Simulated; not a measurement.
Isolated molecules relaxed with PBE0-D4/def2-TZVP; ΔE leaves out vibrations. CCSD(T)/CBS is the MP2 limit (def2-TZVPP, def2-QZVPP) plus CCSD(T) − MP2 in def2-TZVPP, frozen cores. Functionals use def2-TZVPP. def2 core potentials past Kr. For Te outer-core shells are correlated without core-valence functions, which leaves a few kJ/mol of doubt a bond. One conformer a species, not always the lowest.

Consider the substitution at a C–Si bond: `O[SiH2]C[SiH2]F` + H₂Te → `F[SiH2]C[TeH]` + silanol.

```csv
level,ΔE (kJ/mol)
r2SCAN-D4,50.6
ωB97X-V,48.9
```

(1) What does CCSD(T)/CBS give? (An estimate is asked.)

Largest T1 diagnostic among the species: 0.011.

## Answers

(1) Computed: +41.0 kJ/mol. The listed levels differ from it by 9.6, 7.9 kJ/mol.

In def2-TZVPP, CCSD(T) changes the Hartree–Fock value by −3.7 kJ/mol (the triples alone add −1.8 kJ/mol) and MP2 changes it by −7.9 kJ/mol.

CCSD(T)/CBS has its own doubt, a few kJ/mol and more with outer-core shells, so smaller differences from it don't rank the levels.

Wall-clock times of runs on species here: CCSD(T)/def2-TZVPP single point (4 runs), 0.75 s to 3.4 min each. They ran on 2 to 4 threads of Arm Neoverse V1 or Arm Neoverse V2 (where recorded). Some shared hosts; development build.
